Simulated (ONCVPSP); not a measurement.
**Bk: one change to an ONCV potential, before and after**

- Element: berkelium
- Generator: ONCVPSP 4.0.1
- Type: optimised norm-conserving Vanderbilt (ONCV)
- Functional: PBE
- Relativity: scalar-relativistic
- Frozen core: [Xe] 4f14 5d10
- Valence charge: 19
- Reference configuration: 5f9 6s2 6p6 6d1 7s1
- Partial waves: 6s+7s: rc 1.75 bohr, ncon 4, nbas 9, qcut 5.3 1/bohr, 2 projectors; 6p: rc 2.10 bohr, ncon 3, nbas 6, qcut 5.3 1/bohr, 2 projectors, debl 3.8 Ha; 6d: rc 3.35 bohr, ncon 3, nbas 7, qcut 4.8 1/bohr, 2 projectors, debl 1.9 Ha; 5f: rc 1.15 bohr, ncon 4, nbas 8, qcut 10.5 1/bohr, 2 projectors, debl 3.5 Ha
- Local potential: polynomial inside 1.05 bohr (lpopt 5, dvloc0 2 Ha)
- Core correction: none

All-electron outer shells of the reference configuration (PBE, scalar-relativistic, ld1.x):

```tsv
shell	level (eV)	outermost node (bohr)	outermost maximum (bohr)
5d	-121.18	0.39	0.71
6s	-54.19	0.70	1.21
6p	-23.51	0.80	1.47
7s	-3.93	1.59	3.36
5f	-3.35	0.39	0.89
6d	-0.88	0.96	2.46
```

Change: s: qcut 4.6; p: qcut 4.6; d: qcut 4.2; f: qcut 9.1.

Cutoffs: the cutoffs (Ha) at which the residual kinetic energy of the hardest occupied pseudo-wave falls to 1 and 0.1 mHa per electron; they do not see the model core or the augmentation charge, which bear on the density cutoff. Errors are all-electron minus pseudo energies relative to the spin-unpolarised reference configuration.

Q: How do hardness, ghosts and transferability respond?

A: The potential gets harder (107 Ha and 199 Ha → 192 Ha and 219 Ha); both files keep a bound ghost (p, s); the errors of the 3 common tests hardly move.

```tsv
quantity	base	changed
cutoff, loose	107 Ha	192 Ha
cutoff, tight	199 Ha	219 Ha
loose cutoff by channel	s 14 Ha, p 10.0 Ha, d 5.4 Ha, f 107 Ha	s 34 Ha, p 5.9 Ha, d 5.0 Ha, f 192 Ha
bound ghosts	s, p	s, p
GHOST(+) flags under 300 eV	d at 80.3 eV	d at 123.3 eV
tests with a reliable result	3 of 4	3 of 4
error for 5f9 6s2 6p6 6d0 7s2, meV [ΔE -3.04 eV]	+1.6	+1.7
error for 5f9 6s2 6p6 6d0 7s1, meV [ΔE 3.48 eV]	-3.6	-3.1
error for 5f10 6s2 6p6 6d0 7s0, meV [ΔE 4.23 eV]	-51	-48
s: phases at 1.77 bohr within 0.05 rad from the reference energy up to (Ha; the scan ends near 5)	to the end of the scan	to the end of the scan
p: phases at 2.13 bohr within 0.05 rad from the reference energy up to (Ha; the scan ends near 5)	-0.2	-0.1
d: phases at 3.40 bohr within 0.05 rad from the reference energy up to (Ha; the scan ends near 5)	2.9	3.6
f: phases at 1.17 bohr within 0.05 rad from the reference energy up to (Ha; the scan ends near 5)	to the end of the scan	to the end of the scan
```

 A true bound ghost makes a file unfit for plane-wave use even where its test errors are small: the radial tests pick states by their node count and pass the ghost by.

Run times: of two timed runs behind this, the shorter needed 7.9 s of wall time and the longer 8 s, on one thread (processor not recorded).
